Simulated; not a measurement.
All-electron atom: Pt I in [Xe] 4f14 5d9 6s1 (the NIST ground configuration). All-electron calculation, scalar-relativistic Kohn-Sham, PBEsol, spin-polarised, spherical densities, point nucleus; open shells are filled with parallel spins first (spin-orbit coupling, left out, can overturn this in heavy ions). Program: a radial shooting solver on a logarithmic mesh with Libxc functionals.

Local quantities along the radius. ELF = 1/(1 + alpha^2) is the electron localisation function; alpha = (tau - tau_W)/tau_unif compares the Pauli kinetic energy density with that of the uniform gas (summed over spins). tau is taken from the large components.

r (bohr)	ELF	alpha
0.001382	0.999	0.02496
0.001609	0.999	0.02644
0.001873	0.999	0.02832
0.00218	0.999	0.03072
0.002538	0.999	0.03379
0.002955	0.999	0.03776
0.00344	0.998	0.04297
0.004037	0.997	0.05034
0.0047	0.996	0.05991
0.005471	0.995	0.07319
0.00637	0.992	0.09206
0.007415	0.986	0.1196
0.008633	0.975	0.1609
0.01005	0.952	0.2243
0.0117	0.905	0.3234
0.01373	0.808	0.4876
0.01598	0.658	0.7209
0.01861	0.489	1.023
0.02166	0.369	1.309
0.02522	0.332	1.418
0.02936	0.382	1.273
0.03418	0.502	0.9964
0.03979	0.637	0.7556
0.04669	0.726	0.6145
0.05436	0.738	0.5956
0.06328	0.669	0.7033
0.07367	0.519	0.9631
0.08576	0.376	1.287
0.09984	0.356	1.344
0.1162	0.476	1.050
0.1353	0.638	0.7530
0.1588	0.718	0.6268
0.1848	0.661	0.7154
0.2152	0.454	1.097
0.2505	0.283	1.591
0.2916	0.347	1.373
0.3395	0.569	0.8707
0.3953	0.702	0.6510
0.4601	0.702	0.6516
0.54	0.582	0.8467
0.6286	0.406	1.211
0.7318	0.321	1.453
0.852	0.404	1.214
0.9918	0.563	0.8818
1.155	0.635	0.7588
1.344	0.600	0.8164
1.565	0.506	0.9882
1.836	0.404	1.216
2.138	0.338	1.400
2.489	0.299	1.531
2.897	0.267	1.658
3.373	0.224	1.863
3.927	0.165	2.248
4.571	0.102	2.967
5.322	0.051	4.327
6.245	0.018	7.301
7.27	0.005	13.95
8.464	0.001	31.95
9.853	0.000	90.09

On this mesh the ELF has minima near r = 0.025, 0.100, 0.25, 0.73 bohr, which separate the shells, and maxima near 0.054 (0.74), 0.16 (0.72), 0.40 (0.70), 1.2 (0.63).

Run time: the run behind this needed 0.33 s of wall time on one thread of Arm Neoverse V2. The host was shared with other jobs, which can slow a run.
